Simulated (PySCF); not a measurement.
Atom-mapped SMILES (the numbers label the heavy atoms): `[CH3:1][SiH2:2][O:3][Si@@H:4]([CH3:5])[F:6]` (H(Xn): hydrogen on atom n). Ha(Si2) is pro-R; Hb(Si2) is pro-S.

- PBE0/pcSseg-1 with gauge-including orbitals
- geometry from GFN2-xTB
- run in PySCF 2.14.0 with density-fitted response routines
- equivalent nuclei averaged, non-relativistic Hamiltonian, one computed conformer, gas phase

Chemical shifts δ = σref − σ; TMS for $^{13}$C (σref 186.93) and $^{1}$H (σref 31.72) and $^{29}$Si (σref 349.16); H2O for $^{17}$O (σref 336.08); $^{19}$F (σref 170.95) against CFCl3, all at this level.

| atoms | nucleus | count | δ (ppm) |
| --- | --- | --- | --- |
| H(C1) | $^{1}$H | 3 | 0.44 |
| H(C5) | $^{1}$H | 3 | ? |
| Si4 | $^{29}$Si | 1 | -18.1 |
| Ha(Si2) | $^{1}$H | 1 | 5.26 |
| O3 | $^{17}$O | 1 | 68.2 |
| C1 | $^{13}$C | 1 | 0.6 |
| C5 | $^{13}$C | 1 | ? |
| F6 | $^{19}$F | 1 | -155.9 |
| Hb(Si2) | $^{1}$H | 1 | ? |
| H(Si4) | $^{1}$H | 1 | 5.02 |
| Si2 | $^{29}$Si | 1 | -20.5 |

Question: Fill in the missing shifts.

Answer: 
- C5: 1.0 ppm, methyl carbon bonded to Si; an electropositive neighbour leaves it electron-rich and shielded
- Hb(Si2): 5.32 ppm, hydrogen on a silicon bonded to C, O
- H(C5): 0.24 ppm, hydrogen on a methyl carbon bonded to Si; an electropositive neighbour shields it, as in TMS itself

Shifts are as computed. Against solution values, carbons near 30 ppm lie about +3 ppm off and those near 130 ppm about +5 ppm. Of 1211 compounds with measured shifts, 218 miss one by over three times the rms of a fit or turn the order of signals round; such compounds aren't used in these exercises. Unscaled 19F shifts against computed CFCl3 carry errors that often reach 10 to 50 ppm. Experimental scales use liquid or dissolved standards, which lie at an offset from isolated H2O (liquid H2O: subtract about 36 ppm).

Timing: the PBE0/pcSseg-1 NMR shielding run behind this (15 atoms in its input) took 28 s of wall time on one thread of Arm Neoverse V2, with a peak memory of 0.73 GiB. The host was shared with other jobs, which can slow a run.
